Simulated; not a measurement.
Valence configurations of Bk IV (all share [Rn]). All-electron calculation, scalar-relativistic Kohn-Sham, BLYP, spin-polarised, spherical densities, finite nucleus; open shells are filled with parallel spins first (spin-orbit coupling, left out, can overturn this in heavy ions); Fermi nuclear charge, rms radius 5.82 fm (estimated from 0.836 A^(1/3) + 0.57 fm). Program: a radial shooting solver on a logarithmic mesh with Libxc functionals. Energies are relative to 5f8; eigenvalues in eV for spin up.

\begin{tabular}{lrrrrrr}
valence & E (eV) & moment (Bohr magnetons) & e(5f) & e(6d) & e(7p) & e(7s) \\ \hline
5f8 & 0.000 & 6 & -32.975 & - & - & - \\
5f7.5 7p0.5 & 6.733 & 7 & -36.925 & - & -18.478 & - \\
5f7 6d1 & 6.829 & 8 & -37.591 & -25.455 & - & - \\
5f7 7s1 & 7.296 & 8 & -39.546 & - & - & -26.151 \\
5f7 7p1 & 14.667 & 8 & -40.968 & - & -19.594 & - \\
5f6.5 7s1 7p0.5 & 18.430 & 8 & -43.522 & - & -19.869 & -27.553 \\
5f6.5 7p1.5 & 26.113 & 8 & -44.919 & - & -20.617 & - \\
5f6 7p2 & 39.054 & 8 & -48.920 & - & -21.580 & - \\
\end{tabular}

NIST lists [Rn] 5f8 as the ground configuration; this level of theory agrees among the configurations tried. The energies are those of spherical high-spin densities, not of single terms.

Cost: 8 timed runs behind this took 0.37 to 0.4 s of wall time each (median 0.38 s), on one thread (processor not recorded).
